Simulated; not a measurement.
All-electron atom: Pa I in [Rn] 5f2 6d1 7s2. All-electron calculation, scalar-relativistic Kohn-Sham, BLYP, spin-polarised, spherical densities, finite nucleus; open shells are filled with parallel spins first (spin-orbit coupling, left out, can overturn this in heavy ions); Fermi nuclear charge, rms radius 5.6995 fm. Program: a radial shooting solver on a logarithmic mesh with Libxc functionals.

Unscreened Slater integrals over Kohn-Sham orbitals (cm^-1). They are taken over the spin-up orbitals.

F0(6d,6d): 60944
F2(6d,6d): 31006
F4(6d,6d): 20205
F0(6d,5f): 75841
F2(6d,5f): 25883
F4(6d,5f): 14227
G1(6d,5f): 19125
G3(6d,5f): 13106
G5(6d,5f): 9548.1
F0(6d,7s): 52851
G2(6d,7s): 21166
F0(6d,6p): 74463
F2(6d,6p): 32372
G1(6d,6p): 33163
G3(6d,6p): 20654
F0(5f,5f): 126690
F2(5f,5f): 60813
F4(5f,5f): 38940
F6(5f,5f): 28310
F0(5f,7s): 60485
G3(5f,7s): 5117.4
F0(5f,6p): 112950
F2(5f,6p): 52873
G2(5f,6p): 39903
G4(5f,6p): 28521
F0(7s,7s): 48348
F0(7s,6p): 59655
G1(7s,6p): 5650.5
F0(6p,6p): 106090
F2(6p,6p): 57871

Derived for the open shells (J is the average intra-shell exchange parameter used in DFT+U). 5f: F4/F2 = 0.640, F6/F2 = 0.466, J = (286 F2 + 195 F4 + 250 F6)/6435 = 4983 cm^-1. 6d: Racah B = F2/49 - 5 F4/441 = 403.7 cm^-1, C = 35 F4/441 = 1604 cm^-1, C/B = 3.97, F4/F2 = 0.652, J = (F2 + F4)/14 = 3658 cm^-1.

Timing: the run behind this took 0.24 s of wall time on one thread (processor not recorded).
